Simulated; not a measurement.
A set of 12 reactions (substitution), with CCSD(T)/CBS values in kJ/mol:

```tsv
reaction	ΔE
`BC(F)Cl` + H–F → `BC(F)F` + HCl	30.9
`CCB[SeH]` + `CCN` → `CCNCC` + `B[SeH]`	61.8
`[CH3][AlH][O][SiH3]` + `CC[Si]O` → `CC[Si]OC` + `[AlH2][O][SiH3]`	106.3
`COC(Cl)I` + `C[N](C)[In]([OH])[O][SiH3]` → `C[O][In]([O][SiH3])[N](C)C` + `OC(Cl)I`	15.5
`CC[BH][SnH3]` + H–F → `FC[BH][SnH3]` + CH₄	43.6
`O[C](F)(F)[GeH3]` + CH₃NH₂ → `CNC(O)(F)F` + GeH₄	-39.7
`C[CH](C)[GeH3]` + `C=C(N)I` → `C=C(I)NC` + `C[CH2][GeH3]`	20.6
`F[CH2][GaH][SnH3]` + `N=CO` → `O/C=N/CF` + `[GaH2][SnH3]`	13.5
`CC(C)Cc1ccccc1` + `CCS` → `CCSc1ccccc1` + `CC(C)C`	5.4
`OC[BH][AlH2]` + `[SiH3]CS` → `OCSC[SiH3]` + `[BH2][AlH2]`	23.7
`C[SiH](F)[SnH3]` + `[OH][AlH][Cl]` → `C[O][AlH][Cl]` + `F[SiH2][SnH3]`	112.1
`[SiH3]C1BO1` + H₂S → `SC1BO1` + SiH₄	33.3
```

Computed with an electronic-structure code on PBE0-D4/def2-TZVP structures; ΔE is electronic, products minus reactants. CBS: MP2 limit from def2 TZ/QZ plus the TZ coupled-cluster correction, frozen cores. This one scheme is used for every species. Functionals use def2-TZVPP. Elements past krypton have def2 core potentials. For Ga, Ge, I, In, Se, Sn outer-core shells are correlated without core-valence functions, which leaves a few kJ/mol of doubt a bond. Scalar relativity is left out up to krypton. One conformer a species, not always the lowest. Close contacts that the SMILES don't draw, and that count in the energies: Cl···B 2.15 Å in `BC(F)Cl`.

Give the mean, mean absolute and largest difference (level minus CCSD(T)/CBS, kJ/mol) for: r2SCAN-D4, PBE0-D4, ωB97M-V, B2PLYP, PBE, r2SCAN, PBE0, HF/def2-TZVPP, SCS-MP2/def2-TZVPP, CCSD/def2-TZVPP, CCSD(T)/def2-TZVPP, HF/def2-QZVPP, MP2/CBS(def2), CCSD/CBS(def2). (Estimate.)

The calculation gave: 
| level | mean | mean absolute | largest |
| --- | --- | --- | --- |
| r2SCAN-D4 | -3.8 | 5.1 | -17.2 |
| PBE0-D4 | -3.0 | 4.2 | -9.0 |
| ωB97M-V | -3.1 | 3.7 | -14.1 |
| B2PLYP | -4.5 | 5.0 | -15.0 |
| PBE | -3.1 | 7.2 | -17.3 |
| r2SCAN | -3.9 | 5.4 | -18.3 |
| PBE0 | -3.2 | 5.1 | -11.3 |
| HF/def2-TZVPP | -12.7 | 15.3 | -51.5 |
| SCS-MP2/def2-TZVPP | -3.2 | 3.5 | -7.4 |
| CCSD/def2-TZVPP | -3.1 | 4.6 | -14.9 |
| CCSD(T)/def2-TZVPP | -2.5 | 2.9 | -5.6 |
| HF/def2-QZVPP | -12.7 | 15.4 | -51.4 |
| MP2/CBS(def2) | 3.0 | 4.5 | 11.6 |
| CCSD/CBS(def2) | -0.6 | 2.0 | -9.4 |

The largest T1 diagnostic in the set is 0.016, for `SC1BO1` (customary mark 0.02).

CCSD(T)/CBS is a level of theory with its own doubt, and the functionals carry their triple-zeta basis error, so these figures describe this set and don't rank the functionals.

Wall times of runs on species here (2 to 24 atoms): PBE0-D4/def2-TZVPP single point (47 runs), 0.15 to 11 s each on 2 to 4 threads, plus one NVIDIA H100 GPU for 4 of the runs; wB97M-V/def2-TZVPP single point (47 runs), 0.55 to 37 s each on 2 to 4 threads, plus one NVIDIA H100 GPU for 4 of the runs; PBE0-D4/def2-TZVP relaxation (47 runs), 0.6 s to 4.9 min each on 2 to 4 threads, plus one NVIDIA H100 GPU for 4 of the runs; PBE0-D4/def2-TZVP vibrational analysis (37 runs), 1.2 s to 12 min each on 2 to 4 threads. They ran on various AMD EPYC, Arm Neoverse and Intel Xeon processors (where recorded). Some hosts and some GPUs were shared, and the program was a development build.
